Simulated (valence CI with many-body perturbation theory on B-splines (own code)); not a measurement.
E1 transitions of At⁵⁴⁺

Computed by relativistic CI+MBPT: three valence electrons over a frozen Dirac-Fock core [Ar] 3d10, radial functions for each j: 11 s, 11 p, 9 d, 7 f, 5 g, 2 h, 1 i, with the one-electron correlation potential Σ1, the two-electron term Σ2, the three-electron term Σ3, Breit, model QED; selected CI, second order for the rest (own B-spline code, finite nucleus).

The last digits are not significant, and no measured levels were compared; by estimate large intervals hold to a few tenths of a per cent, small ones and those within an open d or f shell to about a per cent.

Lines 151 to 200 of 277 in falling wavelength, among levels below 933.20 eV, chosen from the strongest by gf and those to the six lowest levels. Wavelengths and rates use the calculated energies. Electric multipoles are in the length gauge, E1 and E2 with the static RPA response of the core. Weak lines are less certain than strong ones. Lines between different terms over intervals too small for the method are left out, as are lines whose strength nearly cancels. The highest levels of a list are the least certain.

Levels are named by their leading jj configuration (3d3/2^4 stands for four electrons in 3d with j = 3/2), which in mixed levels can hold well under half, so a name can repeat and another be missing. Letters in brackets count levels of one name in rising energy.

```
λ vac (Å)                          Upper                       Lower   A (s⁻¹)  S (a.u.)
    36.64                (4p3/2^3) J=3/2          (4s 4p3/2^2) J=1/2  8.20e+11  7.96e-02
    36.61          (4p1/2 4p3/2^2) J=1/2  (4s 4p1/2 4p3/2) J=3/2 [b]  1.58e+12  7.64e-02
    36.54  (4p1/2 4p3/2 4d5/2) J=7/2 [b]  (4s 4p1/2 4d5/2) J=5/2 [b]  3.61e+11  6.95e-02
    36.46          (4p1/2^2 4p3/2) J=3/2          (4s 4p1/2^2) J=1/2  7.80e+11  7.46e-02
    36.45             (4s^2 4f5/2) J=5/2  (4s 4p1/2 4p3/2) J=3/2 [a]  4.14e+09  5.93e-04
    36.44      (4p1/2 4p3/2 4d3/2) J=7/2      (4s 4p1/2 4d3/2) J=5/2  1.47e+12  2.81e-01
    36.42  (4p1/2 4p3/2 4d5/2) J=3/2 [a]  (4s 4p1/2 4d5/2) J=5/2 [a]  3.83e+11  3.65e-02
    36.41  (4p1/2 4p3/2 4d3/2) J=1/2 [b]      (4s 4p1/2 4d3/2) J=1/2  8.08e+11  3.85e-02
    36.40     (4s 4p1/2 4p3/2) J=3/2 [b]          (4s^2 4p1/2) J=1/2  1.17e+12  1.11e-01
    36.39  (4p1/2 4p3/2 4d3/2) J=5/2 [a]  (4s 4p1/2 4d3/2) J=3/2 [a]  5.82e+11  8.31e-02
    36.26      (4p1/2 4p3/2 4d5/2) J=1/2      (4s 4p1/2 4d5/2) J=3/2  7.68e+11  3.61e-02
    36.25  (4p1/2 4p3/2 4d5/2) J=5/2 [a]  (4s 4p1/2 4d5/2) J=5/2 [a]  1.07e+11  1.51e-02
    36.19          (4p1/2 4p3/2^2) J=3/2      (4s 4p1/2 4p3/2) J=5/2  1.73e+11  1.62e-02
    36.18             (4s 4p3/2^2) J=1/2          (4s^2 4p3/2) J=3/2  1.49e+12  6.97e-02
    36.14         (4s 4p1/2 4p3/2) J=1/2          (4s^2 4p1/2) J=1/2  2.10e+12  9.77e-02
    36.14             (4s^2 4f7/2) J=7/2      (4s 4p1/2 4p3/2) J=5/2  1.55e+10  2.88e-03
    36.12  (4p1/2 4p3/2 4d5/2) J=3/2 [b]  (4s 4p1/2 4d5/2) J=5/2 [b]  9.02e+11  8.39e-02
    36.11  (4p1/2 4p3/2 4d3/2) J=3/2 [a]  (4s 4p1/2 4d3/2) J=3/2 [a]  9.83e+11  9.13e-02
    36.08     (4s 4p3/2 4d3/2) J=1/2 [b]          (4s^2 4d3/2) J=3/2  2.29e+12  1.06e-01
    36.07  (4p1/2 4p3/2 4d3/2) J=1/2 [a]  (4s 4p1/2 4d3/2) J=3/2 [a]  1.45e+12  6.70e-02
    36.05          (4p1/2 4p3/2^2) J=5/2      (4s 4p1/2 4p3/2) J=5/2  8.17e+11  1.13e-01
    36.02     (4s 4p3/2 4d3/2) J=5/2 [b]          (4s^2 4d3/2) J=3/2  3.15e+12  4.36e-01
    35.85     (4s 4p3/2 4d5/2) J=3/2 [b]          (4s^2 4d5/2) J=5/2  1.77e+12  1.61e-01
    35.77  (4p1/2 4p3/2 4d5/2) J=7/2 [b]      (4s 4p1/2 4d5/2) J=7/2  4.77e+11  8.62e-02
    35.76             (4s 4p3/2^2) J=3/2          (4s^2 4p3/2) J=3/2  3.11e+12  2.81e-01
    35.43     (4s 4p3/2 4d5/2) J=5/2 [b]          (4s^2 4d5/2) J=5/2  1.65e+12  2.17e-01
    35.11          (4p1/2 4p3/2^2) J=3/2  (4s 4p1/2 4p3/2) J=3/2 [a]  1.25e+12  1.07e-01
    34.97          (4p1/2 4p3/2^2) J=5/2  (4s 4p1/2 4p3/2) J=3/2 [a]  3.25e+09  4.12e-04
    34.94  (4p1/2 4p3/2 4d5/2) J=5/2 [b]  (4s 4p1/2 4d5/2) J=5/2 [a]  6.28e+11  7.93e-02
    34.81  (4p1/2 4p3/2 4d3/2) J=5/2 [b]      (4s 4p1/2 4d3/2) J=5/2  1.22e+11  1.53e-02
    34.59                (4p3/2^3) J=3/2          (4s 4p3/2^2) J=5/2  6.61e+11  5.40e-02
    34.09          (4p1/2 4p3/2^2) J=1/2  (4s 4p1/2 4p3/2) J=3/2 [a]  6.74e+10  2.64e-03
    33.89  (4p1/2 4p3/2 4d3/2) J=5/2 [b]  (4s 4p1/2 4d3/2) J=3/2 [a]  1.57e+11  1.80e-02
    32.56     (4s 4p1/2 4d3/2) J=3/2 [a]          (4s 4p1/2^2) J=1/2  7.26e+10  4.95e-03
    32.36     (4s 4p3/2 4d3/2) J=3/2 [a]  (4s 4p1/2 4p3/2) J=3/2 [b]  5.05e+09  3.38e-04
    32.35     (4s 4p3/2 4d3/2) J=1/2 [a]  (4s 4p1/2 4p3/2) J=3/2 [b]  7.32e+10  2.45e-03
    32.34     (4s 4p3/2 4d3/2) J=5/2 [a]  (4s 4p1/2 4p3/2) J=3/2 [b]  5.51e+10  5.52e-03
    31.92             (4s 4d3/2^2) J=3/2  (4s 4p1/2 4d3/2) J=3/2 [b]  1.78e+11  1.14e-02
    31.73             (4s 4d3/2^2) J=3/2      (4s 4p1/2 4d3/2) J=1/2  2.13e+12  1.35e-01
    31.36             (4s 4d3/2^2) J=5/2  (4s 4p1/2 4d3/2) J=3/2 [b]  2.94e+12  2.69e-01
    31.19     (4s 4p3/2 4d3/2) J=3/2 [a]      (4s 4p1/2 4p3/2) J=5/2  4.24e+11  2.54e-02
    31.17     (4s 4p3/2 4d3/2) J=5/2 [a]      (4s 4p1/2 4p3/2) J=5/2  1.67e+12  1.50e-01
    31.02     (4s 4p3/2 4d3/2) J=3/2 [b]      (4s 4p1/2 4p3/2) J=1/2  1.34e+12  7.89e-02
    30.84     (4s 4p3/2 4d3/2) J=3/2 [b]  (4s 4p1/2 4p3/2) J=3/2 [b]  1.42e+12  8.21e-02
    30.79         (4s 4p3/2 4d3/2) J=7/2      (4s 4p1/2 4p3/2) J=5/2  2.25e+12  2.60e-01
    30.67  (4p1/2 4p3/2 4d3/2) J=3/2 [b]       (4p1/2^2 4p3/2) J=3/2  3.32e+12  1.89e-01
    30.52         (4s 4p1/2 4d3/2) J=1/2          (4s 4p1/2^2) J=1/2  3.14e+12  8.81e-02
    30.50             (4s 4d3/2^2) J=3/2      (4s 4p1/2 4d3/2) J=5/2  2.17e+11  1.22e-02
    30.49  (4p1/2 4p3/2 4d3/2) J=5/2 [b]       (4p1/2^2 4p3/2) J=3/2  2.30e+12  1.93e-01
    30.48  (4p1/2 4p3/2 4d3/2) J=1/2 [b]       (4p1/2^2 4p3/2) J=3/2  2.75e+12  7.69e-02
```

The run behind this needed 1.8 min of wall time on one thread of Intel Xeon Platinum 8488C (Sapphire Rapids). The host was shared, so the time is rough.
